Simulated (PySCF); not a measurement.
Bonds (- single, = double, # triple, : aromatic): C1#C2, C2-C3, C3-C4, C4=C5, C4-Si6, Si6-C7, C7=C8, C8-F9, C8-F10. C1 carries H11; C3 carries H12, H13; C5 carries H14, H15; Si6 carries H16, H17; C7 carries H18. H14 is cis to C3; H15 is trans to C3.

Level of theory: σ from GIAO-PBE0/pcSseg-1, GFN2-xTB structure, in PySCF 2.14.0 with density-fitted response routines (single conformer, non-relativistic Hamiltonian, equivalent nuclei averaged, no solvent).

References, each an isolated molecule treated in the same way: ¹³C and ¹H and ²⁹Si vs TMS; ¹⁹F against CFCl3.

| atoms | nucleus | count | Hirshfeld charge | δ (ppm) |
| --- | --- | --- | --- | --- |
| C8 | ¹³C | 1 | 0.18 | 173.5 |
| C5 | ¹³C | 1 | -0.09 | 137.8 |
| H16/H17 | ¹H | 2 | -0.08 | 4.94 |
| F10 | ¹⁹F | 1 | -0.08 | -51.0 |
| H15 | ¹H | 1 | 0.04 | 5.83 |
| H11 | ¹H | 1 | 0.09 | 1.66 |
| H14 | ¹H | 1 | 0.05 | ? |
| H12/H13 | ¹H | 2 | 0.06 | 3.22 |
| C2 | ¹³C | 1 | -0.04 | 86.0 |
| F9 | ¹⁹F | 1 | -0.06 | -67.6 |
| C1 | ¹³C | 1 | -0.12 | ? |
| C7 | ¹³C | 1 | -0.19 | 67.5 |
| C4 | ¹³C | 1 | -0.08 | ? |
| Si6 | ²⁹Si | 1 | 0.33 | -57.3 |
| H18 | ¹H | 1 | 0.06 | ? |
| C3 | ¹³C | 1 | -0.05 | ? |

Problem. Complete the table.

Solution. 
- C4: 149.7 ppm, fully substituted alkene carbon; as expected for a trigonal carbon in a double bond
- C1: 79.3 ppm, terminal alkyne carbon; the triple bond shields along its axis, which puts it between sp3 and sp2 carbons
- C3: 31.8 ppm, allylic sp3 CH2; aliphatic region, no heteroatom directly attached
- H14: 6.21 ppm, hydrogen on a terminal =CH2 carbon; attached to an sp2 carbon and in the plane of the double bond
- H18: 4.11 ppm, hydrogen on an alkene CH; attached to an sp2 carbon and in the plane of the double bond

Shifts are as computed. Against solution values, carbons near 30 ppm lie about +3 ppm off and those near 130 ppm about +5 ppm. Of 1309 compounds with measured shifts, 239 miss one by over three times the rms of a fit or turn the order of signals round; such compounds aren't used in these exercises. Unscaled 19F shifts against computed CFCl3 carry errors that often reach 10 to 50 ppm.

The PBE0/pcSseg-1 NMR shielding run behind this (18 atoms in its input) took 77 s of wall time on one thread of Arm Neoverse N1, with a peak memory of 0.88 GiB. The host was shared with other jobs.
